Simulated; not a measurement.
All-electron atom: Cr VIII in [Ne] 3s2 3p(1/2: 2, 3/2: 3). Calculated with a radial shooting solver on a logarithmic mesh with Libxc functionals: Dirac Kohn-Sham, PBE, spin-unpolarised, spherical densities, finite nucleus; Fermi nuclear charge, rms radius 3.6452 fm.

Unscreened Slater integrals over Kohn-Sham orbitals (cm^-1). Large and small components are both included.

F0(3p3/2,3p3/2): 231870
F2(3p3/2,3p3/2): 117830
F0(3p3/2,3p1/2): 232660
G2(3p3/2,3p1/2): 118140
F0(3p3/2,3s1/2): 234530
G1(3p3/2,3s1/2): 156360
F0(3p3/2,2p3/2): 311340
F2(3p3/2,2p3/2): 66695
G0(3p3/2,2p3/2): 26690
G2(3p3/2,2p3/2): 28046
F0(3p1/2,3p1/2): 233460
F0(3p1/2,3s1/2): 235340
G1(3p1/2,3s1/2): 156700
F0(3p1/2,2p3/2): 313240
G2(3p1/2,2p3/2): 28025
F0(3s1/2,3s1/2): 237510
F0(3s1/2,2p3/2): 313490
G1(3s1/2,2p3/2): 27739
F0(2p3/2,2p3/2): 770730
F2(2p3/2,2p3/2): 362680

The run behind this took 0.08 s (wall time) on one thread (processor not recorded).
